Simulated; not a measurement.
Computed with an electronic-structure code on PBE0-D4/def2-TZVP structures; ΔE is electronic, products minus reactants. CCSD(T)/CBS is the MP2 limit (def2-TZVPP, def2-QZVPP) plus CCSD(T) − MP2 in def2-TZVPP, frozen cores. Functionals use def2-TZVPP. B3LYP here is the variant with VWN-RPA as its local correlation; programs differ in this. Elements past krypton have def2 core potentials. For I outer-core shells are correlated without core-valence functions, which leaves a few kJ/mol of doubt a bond. One conformer a species, not always the lowest. Close contacts that the SMILES don't draw, and that count in the energies: I···B 2.50 Å in `BCI`.

`C=C[Si](F)(F)F` + `BCI` → `B[Si](F)(F)F` + `C=CCI`  (formal exchange of groups at the Si–C bond)

```json
{"level": "PBE-D4", "ΔE (kJ/mol)": "95.3", "difference from CCSD(T)/CBS": "-1.5"}
{"level": "r2SCAN-D4", "ΔE (kJ/mol)": "100.2", "difference from CCSD(T)/CBS": "3.4"}
{"level": "PBE0-D4", "ΔE (kJ/mol)": "95.5", "difference from CCSD(T)/CBS": "-1.3"}
{"level": "B3LYP-D4", "ΔE (kJ/mol)": "89.3", "difference from CCSD(T)/CBS": "-7.5"}
{"level": "ωB97X-V", "ΔE (kJ/mol)": "88.2", "difference from CCSD(T)/CBS": "-8.6"}
{"level": "ωB97M-V", "ΔE (kJ/mol)": "100.2", "difference from CCSD(T)/CBS": "3.4"}
{"level": "B2PLYP", "ΔE (kJ/mol)": "92.5", "difference from CCSD(T)/CBS": "-4.3"}
{"level": "PBE", "ΔE (kJ/mol)": "94.0", "difference from CCSD(T)/CBS": "-2.8"}
{"level": "r2SCAN", "ΔE (kJ/mol)": "100.1", "difference from CCSD(T)/CBS": "3.3"}
{"level": "PBE0", "ΔE (kJ/mol)": "94.6", "difference from CCSD(T)/CBS": "-2.2"}
{"level": "B3LYP", "ΔE (kJ/mol)": "87.2", "difference from CCSD(T)/CBS": "-9.6"}
{"level": "HF/def2-TZVPP", "ΔE (kJ/mol)": "76.0", "difference from CCSD(T)/CBS": "-20.8"}
{"level": "MP2/def2-TZVPP", "ΔE (kJ/mol)": "101.4", "difference from CCSD(T)/CBS": "4.6"}
{"level": "SCS-MP2/def2-TZVPP", "ΔE (kJ/mol)": "93.5", "difference from CCSD(T)/CBS": "-3.3"}
{"level": "CCSD/def2-TZVPP", "ΔE (kJ/mol)": "92.0", "difference from CCSD(T)/CBS": "-4.8"}
{"level": "CCSD(T)/def2-TZVPP", "ΔE (kJ/mol)": "96.2", "difference from CCSD(T)/CBS": "-0.6"}
{"level": "HF/def2-QZVPP", "ΔE (kJ/mol)": "76.6", "difference from CCSD(T)/CBS": "-20.2"}
{"level": "MP2/def2-QZVPP", "ΔE (kJ/mol)": "102.0", "difference from CCSD(T)/CBS": "5.2"}
{"level": "SCS-MP2/def2-QZVPP", "ΔE (kJ/mol)": "93.9", "difference from CCSD(T)/CBS": "-2.9"}
{"level": "HF/CBS(def2)", "ΔE (kJ/mol)": "76.7", "difference from CCSD(T)/CBS": "-20.1"}
{"level": "MP2/CBS(def2)", "ΔE (kJ/mol)": "102.1", "difference from CCSD(T)/CBS": "5.3"}
{"level": "CCSD/CBS(def2)", "ΔE (kJ/mol)": "92.7", "difference from CCSD(T)/CBS": "-4.1"}
{"level": "CCSD(T)/CBS", "ΔE (kJ/mol)": "96.8", "difference from CCSD(T)/CBS": "0"}
```

Largest T1 diagnostic among the species: 0.012.

In def2-TZVPP, CCSD(T) changes the Hartree–Fock value by +20.1 kJ/mol (the triples alone add +4.2 kJ/mol) and MP2 changes it by +25.4 kJ/mol.

CCSD(T)/CBS has its own doubt, a few kJ/mol and more with outer-core shells, so smaller differences from it don't rank the levels.

Wall-clock times of runs on species here (7 to 9 atoms): PBE-D4/def2-TZVPP single point (4 runs), 1.9 to 2.5 s each on 2 to 4 threads; r2SCAN-D4/def2-TZVPP single point (4 runs), 3.3 to 4.1 s each on 2 to 4 threads; wB97X-V/def2-TZVPP single point (4 runs), 6.5 to 7.5 s each on 2 to 4 threads; MP2/def2-QZVPP single point (3 runs), 12 to 18 s each on 2 to 4 threads; CCSD(T)/def2-QZVPP single point, 39 s on one NVIDIA H100 GPU, with 2 threads; PBE0-D4/def2-TZVP vibrational analysis (3 runs), 66 s to 2.3 min each on 2 to 4 threads. They ran on various AMD EPYC, Arm Neoverse and Intel Xeon processors (where recorded). Some hosts and some GPUs were shared with other jobs. The program was a development build.
